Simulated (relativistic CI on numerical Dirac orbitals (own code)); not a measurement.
# Energy levels of U60+

Calculated at this level of theory: Dirac-Coulomb-Breit CI, KLI orbitals optimised for each configuration, a model potential for QED, unscaled Slater integrals (own radial code, finite nucleus).

CI space (outside the closed core [Ar] 3d10): 4s2 4p2, 4s 4p3, 4s2 4p 4d, 4p4, 4s2 4d2, 4s2 4p 4f, 4s 4p2 4d, 4s2 4f2, 4s 4p2 4f, 4p2 4d2, 4s2 4d 4f, 4p3 4d, 4s 4p 4d2, 4p2 4f2, 4p3 4f, 4s 4p 4d 4f. Levels of other configurations are missing.

| No. | Configuration | Term | J | E (eV) | % | Landé g | jj configuration (%) |
| --- | --- | --- | --- | --- | --- | --- | --- |
| 41 | 4s 4p2 4f | 3F° | 2 | 986.94 | 44 | 0.639 | 4s 4p1/2^2 4f5/2 (99) |
| 42 | 4s 4p2 4f | 3F° | 3 | 988.58 | 29 | 1.064 | 4s 4p1/2^2 4f5/2 (97) |
| 43 | 4s 4p2 4d | 3F | 2 | 991.19 | 63 | 0.915 | 4s 4p1/2 4p3/2 4d3/2 (93) |
| 44 | 4s 4p2 4d | 3D | 3 | 995.94 | 30 | 1.227 | 4s 4p1/2 4p3/2 4d3/2 (95) |
| 45 | 4s 4p2 4d | 3P | 1 | 996.99 | 21 | 1.339 | 4s 4p1/2 4p3/2 4d3/2 (98) |
| 46 | 4s 4p2 4d | 3D | 2 | 998.47 | 30 | 1.379 | 4s 4p1/2 4p3/2 4d3/2 (94) |
| 47 | 4s 4p2 4d | 3D | 1 | 1000.33 | 39 | 1.151 | 4s 4p1/2 4p3/2 4d3/2 (98) |
| 48 | 4s 4p2 4d | 3G | 3 | 1000.96 | 39 | 0.994 | 4s 4p1/2 4p3/2 4d3/2 (97) |
| 49 | 4s 4p2 4f | 3F° | 4 | 1008.29 | 38 | 1.256 | 4s 4p1/2^2 4f7/2 (99) |
| 50 | 4s 4p2 4f | 3G° | 3 | 1013.38 | 26 | 1.007 | 4s 4p1/2^2 4f7/2 (97) |
| 51 | 4s 4p2 4d | 3D | 1 | 1018.26 | 44 | 0.976 | 4s 4p1/2 4p3/2 4d3/2 (94) |
| 52 | 4s 4p2 4d | 3F | 2 | 1022.51 | 33 | 0.987 | 4s 4p1/2 4p3/2 4d3/2 (89) |
| 53 | 4s 4p2 4d | 3P | 0 | 1022.58 | 72 |  | 4s 4p1/2 4p3/2 4d3/2 (83) |
| 54 | 4s 4p2 4d | 5D | 4 | 1025.30 | 47 | 1.386 | 4s 4p1/2 4p3/2 4d5/2 (99) |
| 55 | 4s 4p2 4d | 3G | 5 | 1040.15 | 61 | 1.267 | 4s 4p1/2 4p3/2 4d5/2 (99) |
| 56 | 4s 4p2 4d | 3P | 2 | 1041.20 | 36 | 1.372 | 4s 4p1/2 4p3/2 4d5/2 (97) |
| 57 | 4s 4p2 4d | 3F | 3 | 1049.20 | 42 | 1.261 | 4s 4p1/2 4p3/2 4d5/2 (96) |
| 58 | 4s 4p2 4d | 3D | 3 | 1055.55 | 61 | 1.300 | 4s 4p1/2 4p3/2 4d5/2 (96) |
| 59 | 4s 4p2 4d | 3P | 1 | 1056.20 | 38 | 1.155 | 4s 4p1/2 4p3/2 4d5/2 (92) |
| 60 | 4s 4p2 4d | 1G | 4 | 1058.54 | 41 | 1.153 | 4s 4p1/2 4p3/2 4d5/2 (94) |
| 61 | 4s 4p2 4d | 1D | 2 | 1059.45 | 33 | 1.105 | 4s 4p1/2 4p3/2 4d5/2 (92) |
| 62 | 4s 4p2 4d | 3D | 3 | 1065.56 | 42 | 1.235 | 4s 4p1/2 4p3/2 4d5/2 (97) |
| 63 | 4s 4p2 4d | 3F | 4 | 1067.78 | 55 | 1.169 | 4s 4p1/2 4p3/2 4d5/2 (93) |
| 64 | 4s 4p2 4d | 3D | 1 | 1069.00 | 39 | 0.914 | 4s 4p1/2 4p3/2 4d5/2 (96) |
| 65 | 4s 4p2 4d | 3S | 1 | 1077.64 | 29 | 1.346 | 4s 4p1/2 4p3/2 4d5/2 (96) |
| 66 | 4s 4p2 4d | 3P | 0 | 1078.45 | 49 |  | 4s 4p1/2 4p3/2 4d5/2 (91) |
| 67 | 4s 4p2 4d | 3D | 2 | 1079.41 | 43 | 1.157 | 4s 4p1/2 4p3/2 4d5/2 (93) |
| 68 | 4s 4p2 4d | 1F | 3 | 1081.46 | 44 | 1.064 | 4s 4p1/2 4p3/2 4d5/2 (94) |
| 69 | 4s2 4d2 | 3F | 2 | 1083.88 | 58 | 0.849 | 4d3/2^2 (76) |
| 70 | 4s 4p3 | 3P° | 2 | 1084.09 | 50 | 1.455 | 4s 4p3/2^3 (98) |
| 71 | 4s 4p2 4d | 3P | 2 | 1084.74 | 33 | 1.125 | 4s 4p1/2 4p3/2 4d5/2 (82) |
| 72 | 4s2 4d2 | 3P | 0 | 1096.53 | 60 |  | 4d3/2^2 (88) |
| 73 | 4s 4p3 | 1P° | 1 | 1106.34 | 36 | 1.184 | 4s 4p3/2^3 (98) |
| 74 | 4s2 4d2 | 3F | 3 | 1137.84 | 64 | 1.051 | 4d3/2 4d5/2 (64) |
| 75 | 4s2 4d2 | 1G | 4 | 1139.71 | 46 | 1.041 | 4d3/2 4d5/2 (58) |
| 76 | 4p3 4d | 3D° | 2 | 1141.67 | 29 | 1.021 | 4p3/2 4d3/2 (91) |
| 77 | 4s2 4d2 | 3P | 2 | 1145.12 | 32 | 1.082 | 4d3/2 4d5/2 (70) |
| 78 | 4p3 4d | 3P° | 0 | 1146.65 | 59 |  | 4p3/2 4d3/2 (93) |
| 79 | 4s2 4d2 | 3P | 1 | 1150.28 | 92 | 1.486 | 4d3/2 4d5/2 (92) |
| 80 | 4p3 4d | 3D° | 1 | 1150.82 | 33 | 1.095 | 4p3/2 4d3/2 (95) |
| 81 | 4p3 4d | 3F° | 3 | 1152.38 | 27 | 1.082 | 4p3/2 4d3/2 (93) |
| 82 | 4s2 4p 4f | 3F | 3 | 1152.63 | 28 | 1.003 | 4p3/2 4f5/2 (66) |
| 83 | 4s2 4p 4f | 3D | 2 | 1156.14 | 38 | 0.989 | 4p3/2 4f5/2 (76) |
| 84 | 4s2 4p 4f | 3D | 1 | 1157.50 | 97 | 0.503 | 4p3/2 4f5/2 (97) |
| 85 | 4s2 4p 4f | 3F | 4 | 1162.35 | 49 | 1.139 | 4p3/2 4f7/2 (48) |

Energies count from the lowest computed level; ° marks odd parity. Filled j subshells are mostly left out of the jj labels.

The mean weight of the leading LS term, summed over parents, in these 45 levels is 44 %, and that of the leading jj configuration (from the same eigenvectors) 90 %, so the LS labels are nominal.

At this charge energies of transitions that change n are usually good to better than 1 %, and those within a shell (Δn = 0) to a few per cent.

LS names give the leading component of a level, which can be under half, so a name can repeat, a term be missing and a line seem to break the LS rules.

The run behind this took 1.4 s of wall time on one thread (processor not recorded).
